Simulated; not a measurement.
Reactions of GaH5P2 (`P[PH][GaH2]`).

Calculated with an electronic-structure code (gas phase, PBE0-D4/def2-TZVP geometries, no zero-point term in ΔE). CCSD(T)/CBS is the MP2 limit (def2-TZVPP, def2-QZVPP) plus CCSD(T) − MP2 in def2-TZVPP, frozen cores. This one scheme is used for every species. Functionals use def2-TZVPP. B3LYP here is the variant with VWN-RPA as its local correlation; programs differ in this. For Ga, Ge outer-core shells are correlated without core-valence functions, which leaves a few kJ/mol of doubt a bond. Scalar relativity is left out up to krypton. One conformer a species, not always the lowest. Close contacts that the SMILES don't draw, and that count in the energies: Ga···S 2.53 Å in `S[PH][GaH2]`.

```csv
reaction,CCSD(T)/CBS(def2) (kcal/mol)
`P[PH][GaH2]` + `C[SiH2]O` → `C[SiH2]OP` + `[PH2][GaH2]`,4.1
`P[PH][GaH2]` + `OCC(F)(F)F` → `FC(F)(F)C[O][GaH2]` + `PP`,?
`P[PH][GaH2]` + `N[SiH2]F` → `F[SiH2]NP` + `[PH2][GaH2]`,6.9
`P[PH][GaH2]` + `N=C(F)F` → `FC(F)=NP` + `[PH2][GaH2]`,7.9
`P[PH][GaH2]` + `[OH][AlH2]` → `[AlH2][O]P` + `[PH2][GaH2]`,4.2
`P[PH][GaH2]` + `[AlH2][SiH2][SiH3]` → `[AlH2][SiH2][SiH2][GaH2]` + `PP`,6.3
`P[PH][GaH2]` + `O[SiH](S)Cl` → `S[SiH](Cl)[O][GaH2]` + `PP`,-9.4
`P[PH][GaH2]` + `FC[SiH3]` → `F[CH]([SiH3])[GaH2]` + `PP`,?
`P[PH][GaH2]` + `PS` → `S[PH][GaH2]` + `PP`,?
`P[PH][GaH2]` + `[SH][GeH3]` → `[PH2][GeH2][SH]` + `[PH2][GaH2]`,-5.8
```

Q: Fill in the missing values. (An estimate is asked.)

A: Computed: `P[PH][GaH2]` + `OCC(F)(F)F` → `FC(F)(F)C[O][GaH2]` + `PP`: -4.8 kcal/mol; `P[PH][GaH2]` + `FC[SiH3]` → `F[CH]([SiH3])[GaH2]` + `PP`: +16.1 kcal/mol; `P[PH][GaH2]` + `PS` → `S[PH][GaH2]` + `PP`: -2.6 kcal/mol.

Largest T1 diagnostic: 0.014, for `P[PH][GaH2]`.

Wall times of runs on species here (5 to 12 atoms): PBE0-D4/def2-TZVPP single point (23 runs), 0.7 to 6.5 s each; PBE0-D4/def2-TZVP vibrational analysis (22 runs), 17 s to 4.6 min each. They ran on 2 to 4 threads of various AMD EPYC, Arm Neoverse and Intel Xeon processors (where recorded). Some hosts were shared, so the times are rough. The program was a development build.
